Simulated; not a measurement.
AlMe2(OEt) (C₄H₁₁AlO). Charge 0, multiplicity 3. Geometry r2SCAN-D4/def2-SVP, that of the neutral singlet; atoms count from 1.

```xyz
17

Al    0.727    0.584   -0.602
C     1.280   -0.213   -2.297
H     0.662    0.170   -3.129
H     1.147   -1.309   -2.300
H     2.331    0.000   -2.554
C     1.737    1.971    0.333
H     2.714    2.187   -0.131
H     1.921    1.697    1.386
H     1.173    2.920    0.362
O    -0.728    0.071    0.081
C    -1.879   -0.413    0.681
C    -1.586   -1.607    1.575
H    -2.359    0.387    1.281
H    -2.616   -0.707   -0.095
H    -2.508   -1.983    2.046
H    -1.138   -2.427    0.990
H    -0.878   -1.328    2.372
```

At PBE0-D4/def2-TZVP a singlet of charge 0 lies 5.38 eV below the triplet at the same geometry.

(1) Estimate the Mulliken populations from the PBE0/def2-TZVP orbitals of the program.

(2) Where does the spin sit?

(3) And the Mayer bond orders between bonded heavy atoms (over 0.3)?

Results:

(1) 
| atom | charge (e) | spin (α − β) |
| --- | --- | --- |
| Al1 | -0.08 | 1.03 |
| C2 | -0.48 | 0.30 |
| H3 | 0.17 | 0.01 |
| H4 | 0.17 | 0.00 |
| H5 | 0.16 | 0.00 |
| C6 | -0.48 | 0.30 |
| H7 | 0.16 | 0.00 |
| H8 | 0.17 | 0.00 |
| H9 | 0.17 | 0.01 |
| O10 | -0.16 | 0.30 |
| C11 | -0.06 | -0.03 |
| C12 | -0.34 | 0.00 |
| H13 | 0.11 | 0.04 |
| H14 | 0.11 | 0.04 |
| H15 | 0.12 | 0.00 |
| H16 | 0.13 | 0.00 |
| H17 | 0.13 | 0.00 |
Mulliken values and Mayer orders depend strongly on the basis.

(2) Summed by element: Al 1.03, C 0.57, H 0.10, O 0.30, of 2 unpaired in all. Largest on single atoms: Al1 1.03, O10 0.30, C2 0.30.

(3) Al1–C2 0.83 (1.95 Å); Al1–C6 0.83 (1.95 Å); Al1–O10 1.12 (1.69 Å); O10–C11 0.95 (1.39 Å); C11–C12 1.01 (1.52 Å).
